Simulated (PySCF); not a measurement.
Bonds (- single, = double, # triple, : aromatic): F1-C2 1.339 Å, C2-F3 1.338 Å, C2-F4 1.331 Å, C2-C5 1.501 Å, C5=C6 1.348 Å, C6-Si7 1.878 Å, Si7-C8 1.874 Å, C8=C9 1.348 Å, C9-C5 1.483 Å. C6 carries H10; Si7 carries H11, H12; C8 carries H13; C9 carries H14.

Geometry: PBE0-D3(BJ)/def2-SVP; GIAO shifts from PySCF, gas phase, non-relativistic, averaged over equivalent atoms.

At PBE0/pcSseg-1 (185 basis functions, 25 s wall time on 1 thread of an Arm Neoverse V2, shared host):
```
   atoms  δ (ppm)
F1/F3/F4    -83.4
      C5    159.4
      C9    155.3
      C8    136.5
      C6    134.7
      C2    126.4
     Si7    -35.9
     H14     7.33
     H10     6.81
     H13     6.54
 H11/H12     4.76
```

Referencing at the same level of theory: ¹⁹F (σ = 177.25 ppm) against CFCl3; ¹³C (σ = 184.41 ppm) and ²⁹Si (σ = 351.99 ppm) and ¹H (σ = 31.27 ppm) against TMS.

Question: Estimate the result of repeating the calculation with B3LYP/pcSseg-1.

Answer: 
| atoms | δ at B3LYP/pcSseg-1 | change |
| --- | --- | --- |
| F1/F3/F4 | -85.1 | -1.7 |
| C5 | 160.6 | +1.2 |
| C9 | 155.4 | +0.1 |
| C8 | 136.3 | -0.2 |
| C6 | 134.0 | -0.7 |
| C2 | 128.6 | +2.2 |
| Si7 | -39.3 | -3.4 |
| H14 | 7.22 | -0.11 |
| H10 | 6.63 | -0.18 |
| H13 | 6.36 | -0.18 |
| H11/H12 | 4.65 | -0.11 |

Referencing at the same level of theory: CFCl3 for ¹⁹F (171.94 ppm); TMS for ¹³C (179.24 ppm) and ²⁹Si (337.86 ppm) and ¹H (31.38 ppm).

The largest change is at Si7 (silicon bonded to 2 C, 2 H, in a 5-membered ring). Cost: 185 basis functions, 22 s wall time on 1 thread of an Arm Neoverse V2, shared host. The order of the carbon signals is the same at both levels.

Unscaled 19F shifts against computed CFCl3 carry errors that often reach 10 to 50 ppm.
